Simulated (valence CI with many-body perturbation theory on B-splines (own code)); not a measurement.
E1 transitions of Og¹⁰⁴⁺

Calculated by configuration interaction combined with many-body perturbation theory (CI+MBPT): four valence electrons over a frozen Dirac-Fock core [Ne], a basis of 11 s, 11 p, 9 d, 7 f, 5 g, 2 h, 1 i functions for each j, with the one-electron correlation potential Σ1, the two-electron term Σ2, the three-electron term Σ3, Breit, model QED; selected CI, second order for the rest (own B-spline code, finite nucleus).

The last digits are not significant, and no measured levels were compared; by estimate large intervals hold to a few tenths of a per cent, small ones and those within an open d or f shell to about a per cent. The start configuration was taken from a lighter ion of the sequence.

Lines 101 to 150 of 246 in falling wavelength, among levels below 732.71 Ry, chosen from the strongest by gf and those to the six lowest levels. Wavelengths and rates use the calculated energies. Electric multipoles are in the length gauge, E1 and E2 with the static RPA response of the core. Weak lines are less certain than strong ones. Lines between different terms over intervals too small for the method are left out, as are lines whose strength nearly cancels. The highest levels of a list are the least certain.

Levels are named by their leading jj configuration (3d3/2^4 stands for four electrons in 3d with j = 3/2), which in mixed levels can hold well under half, so a name can repeat and another be missing. Letters in brackets count levels of one name in rising energy.

```tsv
λ vac (nm)	Upper	Lower	A (s⁻¹)	log gf	Branch %
0.2815	(3s 3p1/2 3d3/2 3d5/2) J=2	(3s 3p1/2^2 3d5/2) J=2	3.68e+13	-0.66	82.7
0.2813	(3s 3p1/2 3p3/2 3d5/2) J=4 [b]	(3s^2 3p1/2 3d5/2) J=3	1.79e+13	-0.72	80.9
0.2813	(3s 3p1/2 3d3/2^2) J=2 [a]	(3s 3p1/2^2 3d3/2) J=2	1.97e+13	-0.93	90.7
0.2808	(3s 3p1/2 3p3/2 3d5/2) J=2 [b]	(3s^2 3p1/2 3d5/2) J=3	4.02e+13	-0.62	80.2
0.2802	(3p1/2^2 3p3/2 3d5/2) J=4	(3s 3p1/2^2 3d5/2) J=3	8.37e+13	-0.05	98.5
0.2801	(3s 3p1/2 3p3/2 3d5/2) J=3 [c]	(3s^2 3p1/2 3d5/2) J=3	8.55e+12	-1.15	3.8
0.2800	(3s 3p1/2 3p3/2 3d3/2) J=2 [a]	(3s 3p1/2^2 3p3/2) J=2	4.05e+12	-1.62	15.7
0.2800	(3s 3p1/2 3p3/2 3d3/2) J=2 [d]	(3s^2 3p1/2 3d3/2) J=1	2.07e+14	0.09	32.1
0.2800	(3s 3p1/2 3p3/2 3d5/2) J=4 [c]	(3s^2 3p1/2 3d5/2) J=3	1.34e+14	0.15	97.0
0.2798	(3p1/2^2 3p3/2^2) J=2	(3s 3p1/2^2 3p3/2) J=1	9.32e+13	-0.26	67.3
0.2797	(3s 3p1/2 3p3/2 3d5/2) J=3 [c]	(3s^2 3p1/2 3d5/2) J=2	2.11e+14	0.24	94.4
0.2797	(3s 3p1/2 3p3/2^2) J=0	(3s^2 3p1/2 3p3/2) J=1	9.08e+13	-0.97	99.5
0.2797	(3s 3p1/2 3p3/2 3d3/2) J=1 [d]	(3s^2 3p1/2 3d3/2) J=1	8.95e+13	-0.50	13.1
0.2793	(3s 3p1/2 3p3/2 3d5/2) J=1 [b]	(3s^2 3p1/2 3d5/2) J=2	9.68e+13	-0.47	94.3
0.2792	(3s 3p1/2 3p3/2 3d3/2) J=2 [b]	(3s^2 3p1/2 3d3/2) J=2	1.28e+14	-0.13	77.5
0.2791	(3s 3p1/2 3p3/2 3d3/2) J=0 [b]	(3s^2 3p1/2 3d3/2) J=1	1.51e+14	-0.75	26.4
0.2791	(3s 3p1/2 3p3/2 3d3/2) J=1 [a]	(3s 3p1/2^2 3p3/2) J=2	4.12e+12	-1.84	46.7
0.2790	(3s 3p1/2^2 3p3/2) J=1	(3s^2 3p1/2^2) J=0	9.13e+13	-0.50	99.9
0.2789	(3s 3p1/2 3p3/2^2) J=2 [b]	(3s^2 3p1/2 3p3/2) J=2	1.79e+14	0.02	97.2
0.2788	(3p1/2^2 3p3/2 3d3/2) J=3	(3s 3p1/2^2 3d3/2) J=2	7.98e+13	-0.19	98.3
0.2786	(3p1/2^2 3p3/2 3d3/2) J=1	(3s 3p1/2^2 3d3/2) J=2	3.73e+13	-0.88	35.4
0.2786	(3s 3p1/2 3p3/2^2) J=1 [a]	(3s^2 3p1/2 3p3/2) J=2	3.94e+11	-2.86	0.3
0.2785	(3s 3p1/2 3p3/2 3d3/2) J=3 [a]	(3s 3p1/2^2 3p3/2) J=2	4.51e+12	-1.44	42.6
0.2783	(3p1/2^2 3p3/2 3d3/2) J=0	(3s 3p1/2^2 3d3/2) J=1	5.92e+13	-1.16	98.9
0.2783	(3s 3p1/2 3p3/2 3d3/2) J=3 [b]	(3s^2 3p1/2 3d3/2) J=2	2.20e+14	0.25	65.4
0.2781	(3s 3p1/2 3p3/2 3d5/2) J=2 [c]	(3s^2 3p1/2 3d5/2) J=3	1.59e+13	-1.04	18.2
0.2781	(3s 3p1/2 3p3/2^2) J=2 [b]	(3s^2 3p1/2 3p3/2) J=1	4.48e+12	-1.59	2.4
0.2781	(3p1/2^2 3p3/2^2) J=0	(3s 3p1/2^2 3p3/2) J=1	1.60e+14	-0.73	99.5
0.2780	(3s 3p1/2 3p3/2 3d5/2) J=3 [d]	(3s^2 3p1/2 3d5/2) J=3	1.41e+14	0.06	66.5
0.2778	(3s 3p1/2 3p3/2^2) J=1 [a]	(3s^2 3p1/2 3p3/2) J=1	1.43e+14	-0.30	99.3
0.2778	(3s 3p1/2 3p3/2 3d5/2) J=2 [c]	(3s^2 3p1/2 3d5/2) J=2	6.41e+13	-0.43	73.4
0.2777	(3s 3p1/2 3p3/2 3d5/2) J=1 [c]	(3s^2 3p1/2 3d5/2) J=2	4.35e+13	-0.82	87.8
0.2777	(3s 3p1/2 3p3/2 3d5/2) J=3 [d]	(3s^2 3p1/2 3d5/2) J=2	6.39e+13	-0.29	30.1
0.2777	(3p1/2^2 3p3/2 3d3/2) J=1	(3s 3p1/2^2 3d3/2) J=1	6.75e+13	-0.63	63.9
0.2776	(3s 3p1/2 3p3/2 3d3/2) J=2 [b]	(3s 3p1/2^2 3p3/2) J=1	1.18e+13	-1.17	7.1
0.2776	(3s 3p1/2 3d3/2^2) J=2 [b]	(3s 3p1/2^2 3d3/2) J=1	1.46e+14	-0.08	98.6
0.2775	(3s 3p1/2 3p3/2 3d3/2) J=1 [b]	(3s^2 3p1/2 3d3/2) J=2	2.76e+14	-0.02	74.5
0.2773	(3s 3p1/2 3p3/2 3d3/2) J=3 [c]	(3s^2 3p1/2 3d3/2) J=2	1.36e+14	0.04	42.2
0.2772	(3s 3p1/2 3p3/2^2) J=1 [b]	(3s^2 3p1/2 3p3/2) J=2	3.29e+14	0.06	78.8
0.2771	(3p1/2^2 3p3/2^2) J=2	(3s 3p1/2^2 3p3/2) J=2	3.75e+13	-0.67	27.1
0.2771	(3s 3p1/2 3p3/2 3d3/2) J=1 [c]	(3s^2 3p1/2 3d3/2) J=2	9.95e+13	-0.46	30.9
0.2770	(3s 3p1/2 3p3/2 3d5/2) J=2 [d]	(3s^2 3p1/2 3d5/2) J=3	2.65e+14	0.18	77.4
0.2767	(3s 3p1/2 3p3/2 3d5/2) J=2 [d]	(3s^2 3p1/2 3d5/2) J=2	6.97e+13	-0.40	20.3
0.2767	(3s 3p1/2 3p3/2 3d3/2) J=2 [c]	(3s^2 3p1/2 3d3/2) J=2	4.41e+13	-0.60	9.0
0.2767	(3s 3p1/2 3d3/2^2) J=3	(3s 3p1/2^2 3d3/2) J=2	2.60e+14	0.32	99.8
0.2765	(3s 3p1/2 3p3/2^2) J=1 [b]	(3s^2 3p1/2 3p3/2) J=1	8.76e+13	-0.52	21.0
0.2759	(3s 3p1/2 3p3/2 3d3/2) J=1 [b]	(3s 3p1/2^2 3p3/2) J=1	1.23e+13	-1.38	3.3
0.2755	(3s 3p1/2 3p3/2 3d3/2) J=1 [c]	(3s 3p1/2^2 3p3/2) J=1	1.99e+12	-2.17	0.6
0.2750	(3s 3p1/2 3p3/2 3d3/2) J=2 [c]	(3s 3p1/2^2 3p3/2) J=1	1.06e+13	-1.22	2.2
0.2749	(3s 3p1/2 3p3/2 3d3/2) J=2 [b]	(3s 3p1/2^2 3p3/2) J=2	2.48e+13	-0.85	15.0
```

The calculation behind this took 3.8 min of wall time on one thread of Arm Neoverse V2. The host was shared with other jobs, which can slow a run.
